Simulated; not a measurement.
The numbers below are computed, except where a source is named.
Co, configuration [Ar] 3d7 4s1.5 5s0.5 (fractional occupations, a model configuration).

Level of theory: scalar-relativistic Kohn-Sham, AM05, spin-polarised, spherical densities, finite nucleus; open shells are filled with parallel spins first; Fermi nuclear charge, rms radius 3.7875 fm (a radial shooting solver on a logarithmic mesh with Libxc functionals).

Energy parts (hartree):
total: -1390.91003
kinetic: 1408.38259
electron-nucleus: -3332.12938
Hartree: 589.93106
exchange-correlation: -57.09429

Orbitals (lengths in bohr, moments of r in powers of bohr; <r^-3> diverges for s and p1/2):
| orbital | occ. | eigenvalue (hartree) | <1/r> | <r^-3> |
|---|---|---|---|---|
| 1s up | 1 | -278.5660 | 26.99 | - |
| 1s down | 1 | -278.5648 | 26.99 | - |
| 2s up | 1 | -33.08104 | 5.801 | - |
| 2s down | 1 | -33.02112 | 5.809 | - |
| 2p up | 3 | -28.36534 | 5.697 | 547.5 |
| 2p down | 3 | -28.31977 | 5.704 | 548.8 |
| 3s up | 1 | -3.88792 | 1.834 | - |
| 3s down | 1 | -3.76841 | 1.827 | - |
| 3p up | 3 | -2.54612 | 1.691 | 69.59 |
| 3p down | 3 | -2.42817 | 1.683 | 68.76 |
| 3d up | 5 | -0.44112 | 1.302 | 6.017 |
| 3d down | 2 | -0.33039 | 1.270 | 5.761 |
| 4s up | 1 | -0.28809 | 0.4835 | - |
| 4s down | 0.5 | -0.24488 | 0.4569 | - |
| 5s up | 0.5 | -0.04104 | 0.1307 | - |

The highest occupied level is 5s up at -1.117 eV. Summed over all electrons, <r^2> = 78.76 bohr^2, which gives a Langevin (diamagnetic) susceptibility term of -62.4 x 10^-6 cm^3/mol.

Time and hardware: the run behind this needed 0.27 s on one thread (processor not recorded).
